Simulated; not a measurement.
Harmonic frequencies (cm⁻¹) at PBE0-D4/def2-TZVP from the program: 26, 82, 130, 134, 143, 235, 347, 349, 434, 459, 538, 555, 574, 606, 619, 663, 700, 715, 744, 781, 909, 920, 934, 940, 996, 1021, 1376, 1402, 2176, 2184, 2195, 2215, 3078, 3104, 3149, 3176.

Task: Which molecule is it?
A. `BSC(F)[SiH3]`
B. `NC#CCO`
C. `[CH2]1[SiH2][SiH2][Se][CH2][Zn]1`
D. `C[SiH]([SiH3])[SbH2]`

Result: C.

Wall-clock times of runs on species here: PBE0-D4/def2-TZVP vibrational analysis (4 runs), 2.3 to 5.2 min each. They ran on 2 to 4 threads of AMD EPYC 7R13 or Arm Neoverse V1 (where recorded), plus one NVIDIA H100 GPU for one of the runs. Some shared hosts and GPUs; development build.
